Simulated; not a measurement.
silver atom (Ag), doublet (core potentials on Ag).

The program was given this input:
Input:
```yaml
crystal:
  periodic: [false, false, false]
  atoms:
    - {symbol: Ag, position_ang: [0.00000000, 0.00000000, 0.00000000]}
basis:
  gaussian:
    orbitals: def2-TZVP
hamiltonian:
  xc: {name: SVWN5}
magnetization: {spin_polarized: true, initial_magnetization: 1}
```

Task: What does this run give for the number of basis functions, total energy, <S^2>?

Result: 
```json
{
  "number_of_basis_functions": "40",
  "total_energy": "-146.7099 Eh",
  "<S^2>": "0.751"
}
```
